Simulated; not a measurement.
Program: an electronic-structure code. Geometries: PBE0-D4/def2-TZVP. ΔE: electronic, gas phase. CCSD(T)/CBS adds triple-zeta CCSD(T) − MP2 to the extrapolated MP2 energy (def2 sets, frozen cores). This one scheme is used for every species. Functionals use def2-TZVPP. B3LYP here is the variant with VWN-RPA as its local correlation; programs differ in this. One conformer a species, not always the lowest. Close contacts that the SMILES don't draw, and that count in the energies: S···B 2.10 Å in `BC([SiH3])=S`; S···B 2.17 Å in `BC=S`.

`BC([SiH3])=S` + `C[SiH](O)S` → `C[SiH](S)O[SiH3]` + `BC=S`  (ligand exchange at the Si–C bond)

```csv
level,ΔE (kcal/mol)
PBE0-D4,-19.3
B3LYP-D4,-22.0
PBE,-17.1
PBE0,-18.8
MP2/def2-TZVPP,-21.3
CCSD(T)/def2-TZVPP,-21.4
HF/def2-QZVPP,-27.0
MP2/def2-QZVPP,-21.3
```

(1) What does CCSD(T)/CBS give? (Estimate.)

Largest T1 diagnostic among the species: 0.021, so the coupled-cluster value is less sure than usual.

Answers

(1) The calculation gave: -21.3 kcal/mol. The listed levels differ from it by 2.0, -0.7, 4.2, 2.5, 0.0, -0.1, -5.7, 0.0 kcal/mol.

In def2-TZVPP, CCSD(T) changes the Hartree–Fock value by +5.2 kcal/mol (the triples alone add +0.9 kcal/mol) and MP2 changes it by +5.4 kcal/mol. From PBE to PBE0 (25 % exact exchange), in def2-TZVPP and without D4, ΔE moves by −1.7 kcal/mol.

CCSD(T)/CBS has its own doubt, a few kJ/mol and more with outer-core shells, so smaller differences from it don't rank the levels.

Wall-clock times of runs on species here (6 to 13 atoms): PBE0-D4/def2-TZVPP single point (4 runs), 0.75 to 6.5 s each on 2 to 4 threads; MP2/def2-QZVPP single point (3 runs), 24 to 42 s each on 2 to 4 threads; CCSD(T)/def2-TZVPP single point (4 runs), 5.5 s to 6.6 min each on 2 to 4 threads; CCSD(T)/def2-QZVPP single point, 3.9 min on 2 threads. They ran on various Arm Neoverse and Intel Xeon processors. The hosts were shared, and the program was a development build.
